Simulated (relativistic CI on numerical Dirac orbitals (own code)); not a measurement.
**Level scheme of Po58+**

Computed by Dirac-Coulomb-Breit CI, KLI orbitals optimised for each configuration, model QED, unscaled Slater integrals (own radial code, finite nucleus).

Configuration list (outside the closed core [Ne]): 3s²3p⁶3d⁸, 3s²3p⁵3d⁹, 3s²3p⁴3d¹⁰, 3s3p⁶3d⁹, 3p⁶3d¹⁰, 3s3p⁵3d¹⁰, 3s²3p⁶3d⁷4s, 3s²3p⁶3d⁷4p, 3s²3p⁴3d⁹4s, 3s²3p⁶3d⁷4d, 3s²3p⁴3d⁹4p, 3s²3p⁵3d⁸4s, 3s²3p⁶3d⁷4f, 3s²3p⁴3d⁹4d, 3s3p⁵3d⁹4s, 3s²3p⁵3d⁸4p, 3s3p⁵3d⁹4p, 3s²3p⁶3d⁶4s², 3s²3p⁵3d⁸4d, 3s3p⁵3d⁹4d, 3s3p⁶3d⁸4s, 3s²3p⁶3d⁶4s4p, 3s²3p⁵3d⁸4f, 3p⁶3d⁹4s, 3s²3p⁶3d⁷5s, 3s²3p⁶3d⁶4p², 3s²3p⁶3d⁶4s4d, 3s3p⁶3d⁸4p, 3s²3p⁶3d⁷5p, 3p⁶3d⁹4p, 3s²3p⁵3d⁷4s², 3s²3p⁶3d⁶4p4d, 3s²3p⁶3d⁷5d, 3p⁶3d⁹4d, 3s²3p⁶3d⁷5f, 3s²3p⁵3d⁷4s4p. Levels of other configurations are missing.

| No. | Configuration | Term | J | E (10³ cm⁻¹) | % | Next component (%) | jj configuration (%) |
| --- | --- | --- | --- | --- | --- | --- | --- |
| 41 | 3d⁷(4F)4s | ⁵F | 4 | 19403.6 | 73 | 11 ³F | 3d3/2^3 3d5/2^4 4s (99) |
| 42 | 3d⁷(4F)4s | ³F | 3 | 19425.3 | 46 | 35 ⁵F | 3d3/2^3 3d5/2^4 4s (99) |
| 43 | 3d⁷(4F)4s | ⁵F | 5 | 19464.7 | 38 | 25 ³H | 3d3/2^3 3d5/2^4 4s (99) |
| 44 | 3d⁷(4F)4s | ³F | 4 | 19486.2 | 37 | 37 ³H | 3d3/2^3 3d5/2^4 4s (99) |
| 45 | 3d⁷(2P)4p | ³P° | 1 | 19497.6 | 30 | 21 ³D° | 3d5/2^3 4p1/2 (99) |
| 46 | 3d⁷(2P)4p | ³D° | 2 | 19503.9 | 29 | 22 ³F° | 3d5/2^3 4p1/2 (99) |
| 47 | 3d⁷(2D)4s | ³D | 1 | 19509.0 | 27 | 26 ⁵F | 3d3/2^3 3d5/2^4 4s (99) |
| 48 | 3d⁷(4P)4s | ⁵P | 2 | 19509.6 | 33 | 21 ³D | 3d3/2^3 3d5/2^4 4s (100) |
| 49 | 3d⁷(4P)4s | ⁵P | 3 | 19520.8 | 55 | 21 ³D | 3d3/2^3 3d5/2^4 4s (99) |
| 50 | 3d⁷(2P)4s | ³P | 1 | 19542.1 | 47 | 25 ⁵P | 3d3/2^3 3d5/2^4 4s (100) |
| 51 | 3d⁷(2H)4s | ³H | 6 | 19545.4 | 100 |  | 3d3/2^3 3d5/2^4 4s (100) |
| 52 | 3d⁷(4P)4s | ³P | 2 | 19554.7 | 48 | 15 ¹D | 3d3/2^3 3d5/2^4 4s (99) |
| 53 | 3d⁷(2P)4s | ³P | 0 | 19556.2 | 100 |  | 3d3/2^3 3d5/2^4 4s (100) |
| 54 | 3d⁷(2H)4s | ¹H | 5 | 19564.2 | 59 | 41 ³H | 3d3/2^3 3d5/2^4 4s (100) |
| 55 | 3d⁷(2D)4p | ³P° | 2 | 19569.2 | 28 | 27 ³D° | 3d5/2^3 4p1/2 (98) |
| 56 | 3d⁷(2D)4p | ³F° | 3 | 19578.5 | 27 | 23 ³D° | 3d5/2^3 4p1/2 (98) |
| 57 | 3d⁷(2F)4s | ³F | 4 | 19624.2 | 60 | 20 ³G | 3d3/2^3 3d5/2^4 4s (99) |
| 58 | 3d⁷(2F)4s | ³F | 3 | 19629.9 | 42 | 34 ³G | 3d3/2^3 3d5/2^4 4s (99) |
| 59 | 3d⁷(2F)4s | ¹F | 3 | 19665.6 | 38 | 30 ³D | 3d3/2^3 3d5/2^4 4s (99) |
| 60 | 3d⁷(2F)4s | ³F | 2 | 19667.5 | 60 | 19 ¹D | 3d3/2^3 3d5/2^4 4s (99) |
| 61 | 3d⁷(2D)4s | ³D | 1 | 19838.6 | 89 | 5 ¹P | 3d3/2^3 3d5/2^4 4s (99) |
| 62 | 3d⁷(2D)4s | ³D | 2 | 19848.4 | 53 | 36 ¹D | 3d3/2^3 3d5/2^4 4s (99) |
| 63 | 3d⁷(4F)4p | ⁵F° | 3 | 20364.9 | 32 | 25 ⁵D° | 3d3/2^3 3d5/2^4 4p1/2 (99) |
| 64 | 3d⁷(4F)4p | ⁵G° | 4 | 20369.4 | 37 | 24 ³G° | 3d3/2^3 3d5/2^4 4p1/2 (99) |
| 65 | 3d⁷(2H)4p | ³I° | 5 | 20428.0 | 28 | 24 ³G° | 3d3/2^3 3d5/2^4 4p1/2 (99) |
| 66 | 3d⁷(4F)4p | ⁵D° | 4 | 20436.9 | 24 | 23 ³F° | 3d3/2^3 3d5/2^4 4p1/2 (99) |
| 67 | 3d⁷(4F)4s | ⁵F | 3 | 20462.1 | 44 | 28 ³D | 3d3/2^2 3d5/2^5 4s (99) |
| 68 | 3d⁷(2D)4p | ³F° | 2 | 20463.0 | 30 | 21 ⁵G° | 3d3/2^3 3d5/2^4 4p1/2 (99) |
| 69 | 3d⁷(2D)4p | ³D° | 1 | 20463.4 | 38 | 27 ⁵D° | 3d3/2^3 3d5/2^4 4p1/2 (99) |
| 70 | 3d⁷(4F)4s | ⁵F | 2 | 20467.7 | 52 | 14 ¹D | 3d3/2^2 3d5/2^5 4s (99) |
| 71 | 3d⁷(4P)4p | ⁵P° | 2 | 20471.2 | 21 | 18 ³D° | 3d3/2^3 3d5/2^4 4p1/2 (99) |
| 72 | 3d⁷(2P)4p | ³P° | 0 | 20480.7 | 43 | 42 ⁵D° | 3d3/2^3 3d5/2^4 4p1/2 (99) |
| 73 | 3d⁷(2H)4p | ³I° | 6 | 20504.4 | 40 | 33 ¹I° | 3d3/2^3 3d5/2^4 4p1/2 (100) |
| 74 | 3d⁷(4P)4p | ³D° | 3 | 20508.6 | 32 | 20 ⁵D° | 3d3/2^3 3d5/2^4 4p1/2 (99) |
| 75 | 3d⁷(4F)4s | ³F | 2 | 20509.6 | 37 | 32 ⁵P | 3d3/2^2 3d5/2^5 4s (100) |
| 76 | 3d⁷(2P)4s | ³P | 1 | 20510.4 | 41 | 32 ⁵F | 3d3/2^2 3d5/2^5 4s (99) |
| 77 | 3d⁷(2P)4p | ³D° | 1 | 20514.8 | 35 | 17 ⁵P° | 3d3/2^3 3d5/2^4 4p1/2 (100) |
| 78 | 3d⁷(2H)4p | ³G° | 5 | 20521.8 | 62 | 20 ³H° | 3d3/2^3 3d5/2^4 4p1/2 (100) |
| 79 | 3d⁷(2G)4s | ³G | 5 | 20547.5 | 37 | 30 ³H | 3d3/2^2 3d5/2^5 4s (100) |
| 80 | 3d⁷(2H)4s | ³H | 4 | 20548.1 | 50 | 30 ³G | 3d3/2^2 3d5/2^5 4s (100) |
| 81 | 3d⁷(2P)4s | ³P | 1 | 20560.8 | 41 | 29 ⁵P | 3d3/2^2 3d5/2^5 4s (100) |
| 82 | 3d⁷(2F)4s | ³F | 4 | 20574.5 | 40 | 34 ¹G | 3d3/2^2 3d5/2^5 4s (99) |
| 83 | 3d⁷(4P)4s | ³P | 0 | 20577.9 | 100 |  | 3d3/2^2 3d5/2^5 4s (100) |
| 84 | 3d⁷(2F)4p | ³G° | 4 | 20578.9 | 29 | 26 ¹G° | 3d3/2^3 3d5/2^4 4p1/2 (99) |
| 85 | 3d⁷(2G)4s | ³G | 3 | 20579.0 | 45 | 29 ³F | 3d3/2^2 3d5/2^5 4s (99) |
| 86 | 3d⁷(2F)4p | ³F° | 3 | 20586.7 | 33 | 27 ³G° | 3d3/2^3 3d5/2^4 4p1/2 (99) |
| 87 | 3d⁷(2F)4p | ³G° | 3 | 20623.7 | 35 | 27 ¹F° | 3d3/2^3 3d5/2^4 4p1/2 (99) |
| 88 | 3d⁷(2F)4p | ³F° | 2 | 20631.1 | 27 | 25 ¹D° | 3d3/2^3 3d5/2^4 4p1/2 (99) |
| 89 | 3d⁷(2D)4p | ³F° | 2 | 20789.6 | 68 | 19 ¹D° | 3d3/2^3 3d5/2^4 4p1/2 (99) |
| 90 | 3d⁷(2D)4s | ³D | 3 | 20810.0 | 65 | 12 ³F | 3d3/2^2 3d5/2^5 4s (99) |
| 91 | 3d⁷(2D)4p | ³D° | 1 | 20820.5 | 45 | 30 ¹P° | 3d3/2^3 3d5/2^4 4p1/2 (99) |
| 92 | 3d⁷(2D)4s | ¹D | 2 | 20826.3 | 40 | 25 ³D | 3d3/2^2 3d5/2^5 4s (99) |
| 93 | 3s3p⁵3d¹⁰ | ³P° | 0 | 20928.1 | 100 |  | 3s 3p1/2 3p3/2^4 (100) |
| 94 | 3d⁷(4F)4p | ⁵G° | 6 | 21076.9 | 55 | 38 ³H° | 3d5/2^3 4p3/2 (99) |
| 95 | 3d⁷(2G)4p | ³G° | 5 | 21082.2 | 47 | 36 ⁵F° | 3d5/2^3 4p3/2 (99) |
| 96 | 3d⁷(4F)4p | ³D° | 3 | 21114.0 | 43 | 22 ¹F° | 3d5/2^3 4p3/2 (99) |
| 97 | 3s3p⁵3d¹⁰ | ³P° | 1 | 21114.2 | 61 | 38 ¹P° | 3s 3p1/2 3p3/2^4 (100) |
| 98 | 3d⁷(4F)4p | ³F° | 4 | 21121.1 | 49 | 19 ⁵D° | 3d5/2^3 4p3/2 (99) |
| 99 | 3d⁷(2D)4p | ³P° | 0 | 21188.6 | 59 | 34 ¹S° | 3d5/2^3 4p3/2 (99) |
| 100 | 3d⁷(2P)4p | ³P° | 2 | 21211.9 | 35 | 25 ¹D° | 3d5/2^3 4p3/2 (99) |
| 101 | 3d⁷(2P)4p | ³D° | 3 | 21214.0 | 57 | 16 ³F° | 3d5/2^3 4p3/2 (99) |
| 102 | 3d⁷(2P)4p | ¹P° | 1 | 21247.4 | 32 | 23 ³D° | 3d5/2^3 4p3/2 (99) |
| 103 | 3d⁷(2D)4p | ³F° | 4 | 21283.2 | 52 | 23 ⁵D° | 3d5/2^3 4p3/2 (98) |
| 104 | 3d⁷(2D)4p | ³P° | 2 | 21290.8 | 35 | 23 ¹D° | 3d5/2^3 4p3/2 (98) |
| 105 | 3d⁷(2D)4p | ³D° | 3 | 21308.9 | 43 | 21 ¹F° | 3d5/2^3 4p3/2 (98) |
| 106 | 3d⁷(2D)4p | ³P° | 1 | 21338.0 | 31 | 30 ¹P° | 3d5/2^3 4p3/2 (98) |
| 107 | 3d⁷(4F)4p | ⁵G° | 3 | 21423.4 | 41 | 26 ³F° | 3d3/2^2 3d5/2^5 4p1/2 (99) |
| 108 | 3d⁷(4F)4p | ⁵F° | 2 | 21423.4 | 25 | 24 ³D° | 3d3/2^2 3d5/2^5 4p1/2 (99) |
| 109 | 3d⁷(4F)4p | ³D° | 1 | 21462.1 | 29 | 28 ⁵D° | 3d3/2^2 3d5/2^5 4p1/2 (99) |
| 110 | 3d⁷(2P)4p | ³D° | 2 | 21484.5 | 27 | 21 ⁵D° | 3d3/2^2 3d5/2^5 4p1/2 (99) |

Energies count from the lowest computed level; ° marks odd parity. Percentages are summed over parent terms; the parents shown are those of the largest component, closed shells are left out there. Filled j subshells are mostly left out of the jj labels.

The mean weight of the leading LS term, summed over parents, in these 70 levels is 46 %, and that of the leading jj configuration (from the same eigenvectors) 99 %, so the LS labels are nominal.

At this charge energies of transitions that change n are usually good to better than 1 %, and those within a shell (Δn = 0) to a few per cent.

LS names give the leading component of a level, which can be under half, so a name can repeat, a term be missing and a line seem to break the LS rules.

Timing: the run behind this needed 9.7 s on one thread (processor not recorded).
